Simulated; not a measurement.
Reading a saddle point

A first-order saddle point of Si2H5Cl3O, closed shell, PBE0-D4/def2-TZVP, with one imaginary mode of 1284i cm⁻¹:

Si1  (-0.103, -1.080, -0.908)
H2  (1.304, -1.684, -0.254)
Cl3  (0.811, -1.014, -2.742)
Cl4  (-1.060, -2.814, -0.380)
Cl5  (-1.797, 0.097, -1.354)
H6  (1.190, -0.740, 0.376)
O7  (0.397, 0.059, 0.357)
Si8  (-0.111, 1.518, 1.074)
H9  (-0.123, 2.574, 0.043)
H10  (-1.434, 1.308, 1.691)
H11  (0.926, 1.777, 2.098)
(Å)

Basis: def2-TZVPP and def2-QZVPP; cores frozen in the correlated methods. Extrapolation: Hartree–Fock as exp(−7.88 √X), correlation as X^−2.97.

Q: Which contacts change along the imaginary mode, and what lies on either side? (A judgement: the text doesn't fix the answer.)

A: The calculation gives: The step is SiHCl₃ ([Cl][SiH]([Cl])[Cl]) + SiH₄O ([OH][SiH3]) → Si₂H₃Cl₃O ([SiH3][O][Si]([Cl])([Cl])[Cl]) + H₂, with the molecules in contact on both sides. Shortening one way: Si1–O7, H2–H6; lengthening the same way: Si1–H2, H6–O7.
| pair | one side (Å) | saddle (Å) | other side (Å) |
| --- | --- | --- | --- |
| Si1–O7 | 3.18 | 1.77 | 1.60 |
| H2–H6 | 3.20 | 1.14 | 0.75 |
| Si1–H2 | 1.46 | 1.66 | 4.17 |
| H6–O7 | 0.96 | 1.13 | 2.81 |

Q: Which side is lower, and how far does the saddle lie above each? (Judge from chemistry; the value comes from the calculation.)

A: By the calculation: The side with Si1–O7, H2–H6 short is lower by 22.77 kcal/mol; the saddle lies 58.30 kcal/mol above it and 35.53 kcal/mol above the other (CCSD(T) at an estimated basis limit (MP2 extrapolated from triple and quadruple zeta, plus CCSD(T) − MP2 in triple zeta); electronic energies).

The T1 diagnostic stays at or below 0.011.

Labels in which every atom is bracketed show which atoms are joined, not bond orders.

For scale, one of the runs: CCSD(T)/def2-TZVPP, 311 basis functions, launched by `dft run in.yaml --threads 4 --pin off --events-out ev --progress --plain --max-ram 66560MiB --backend cuda --devices 0, --max-vram 37GiB`. Hardware: 4 CPU threads of an AMD EPYC 7R13 and a share of one NVIDIA H100, shared host. Wall time 14 s; peak host memory 0.84 GiB.
